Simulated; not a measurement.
Input (SVWN5/def2-TZVPD):

Input:
```yaml
crystal:
  periodic: [false, false, false]
  atoms:
    - {symbol: C, position_ang: [3.68052781, -0.11312696, 0.12836489]}
    - {symbol: C, position_ang: [2.29218265, -0.74541647, 0.16379065]}
    - {symbol: C, position_ang: [1.17138203, 0.25608904, -0.10334597]}
    - {symbol: C, position_ang: [-0.22094279, -0.36662466, -0.06665651]}
    - {symbol: C, position_ang: [-1.34080955, 0.64653135, -0.33095034]}
    - {symbol: C, position_ang: [-2.70029095, 0.02069910, -0.33877328]}
    - {symbol: C, position_ang: [-3.68742831, 0.31990457, 0.49577158]}
    - {symbol: H, position_ang: [3.88212981, 0.33759023, -0.84648022]}
    - {symbol: H, position_ang: [3.77253557, 0.67435500, 0.88035878]}
    - {symbol: H, position_ang: [4.46162741, -0.85064523, 0.32176046]}
    - {symbol: H, position_ang: [2.23738295, -1.55145442, -0.57523783]}
    - {symbol: H, position_ang: [2.12846955, -1.21613214, 1.13862019]}
    - {symbol: H, position_ang: [1.33248044, 0.72674855, -1.07992393]}
    - {symbol: H, position_ang: [1.22633781, 1.06435453, 0.63469524]}
    - {symbol: H, position_ang: [-0.38900581, -0.83650410, 0.90737106]}
    - {symbol: H, position_ang: [-0.27951347, -1.17121230, -0.80767543]}
    - {symbol: H, position_ang: [-1.30513139, 1.44011271, 0.42091560]}
    - {symbol: H, position_ang: [-1.15637639, 1.12381466, -1.30088850]}
    - {symbol: H, position_ang: [-2.86135812, -0.75083556, -1.08864925]}
    - {symbol: H, position_ang: [-3.57021661, 1.07984478, 1.26064920]}
    - {symbol: H, position_ang: [-4.64708704, -0.17837241, 0.44527842]}
basis:
  gaussian:
    orbitals: def2-TZVPD
hamiltonian:
  xc: {name: SVWN5}
output: {forces: true}
```

Output:

```
Functional definition: SVWN5
integrals: 0.45 GiB planned
1932 factors; their error is unknown
0.26 GiB of the device are held for the grids
2.49 GiB of device memory are held for the factors and their scratch space
mean field: 3.04 GiB planned
mean field evaluation 1: about -7390.2798 eV, gradient 1.1e2 eV
mean field evaluation 2: about -7321.5814 eV, gradient 1.9e2 eV
mean field evaluation 4: about -7417.0054 eV, gradient 2.9e1 eV
mean field evaluation 8: about -7419.0192 eV, gradient 3.7e-1 eV
mean field evaluation 16: about -7418.9257 eV, gradient 4.0e-3 eV
mean field -7418.92566805 eV, -272.6404895723 hartree, gradient 1.3e-5 eV, S^2 0.000000; 0 other end points of the search recorded, 0 dependent functions left out
the calculation of the forces begins
reference -7418.92573002 eV, -272.6404918498 hartree; 28, 28 occupied and 357, 357 virtual orbitals, 1932 factors
Total energy: -7418.92573002 eV, -272.6404918498 hartree
Atom 0 at     3.680528    -0.113127     0.128365 Å, force    -0.714331    -0.303708     0.013778 eV/Å
Atom 1 at     2.292183    -0.745416     0.163791 Å, force     0.119377     0.801774    -0.149746 eV/Å
Atom 2 at     1.171382     0.256089    -0.103346 Å, force    -0.132460    -0.801495     0.148416 eV/Å
Atom 3 at    -0.220943    -0.366625    -0.066657 Å, force     0.151231     0.787943    -0.160128 eV/Å
Atom 4 at    -1.340810     0.646531    -0.330950 Å, force    -0.167068    -0.816574     0.146458 eV/Å
Atom 5 at    -2.700291     0.020699    -0.338773 Å, force     0.488196     0.432894     0.272121 eV/Å
Atom 6 at    -3.687428     0.319905     0.495772 Å, force     0.295212    -0.080244    -0.237894 eV/Å
Atom 7 at     3.882130     0.337590    -0.846480 Å, force     0.042962     0.136332    -0.293460 eV/Å
Atom 8 at     3.772536     0.674355     0.880359 Å, force     0.010305     0.237328     0.223955 eV/Å
Atom 9 at     4.461627    -0.850645     0.321760 Å, force     0.225477    -0.213306     0.056066 eV/Å
Atom 10 at     2.237383    -1.551454    -0.575238 Å, force    -0.040457    -0.248574    -0.233872 eV/Å
Atom 11 at     2.128470    -1.216132     1.138620 Å, force    -0.074720    -0.143319     0.303997 eV/Å
Atom 12 at     1.332480     0.726749    -1.079924 Å, force     0.054729     0.153244    -0.323464 eV/Å
Atom 13 at     1.226338     1.064355     0.634695 Å, force     0.021577     0.263938     0.245213 eV/Å
Atom 14 at    -0.389006    -0.836504     0.907371 Å, force    -0.051654    -0.152421     0.323255 eV/Å
Atom 15 at    -0.279513    -1.171212    -0.807675 Å, force    -0.015975    -0.265839    -0.246136 eV/Å
Atom 16 at    -1.305131     1.440113     0.420916 Å, force     0.000446     0.265649     0.273063 eV/Å
Atom 17 at    -1.156376     1.123815    -1.300888 Å, force     0.082132     0.138673    -0.315958 eV/Å
Atom 18 at    -2.861358    -0.750836    -1.088649 Å, force    -0.041954    -0.292106    -0.281521 eV/Å
Atom 19 at    -3.570217     1.079845     1.260649 Å, force     0.084319     0.293109     0.272439 eV/Å
Atom 20 at    -4.647087    -0.178372     0.445278 Å, force    -0.337344    -0.193297    -0.036582 eV/Å
Dipole moment:     0.104309    -0.013754    -0.025415 e Å
```
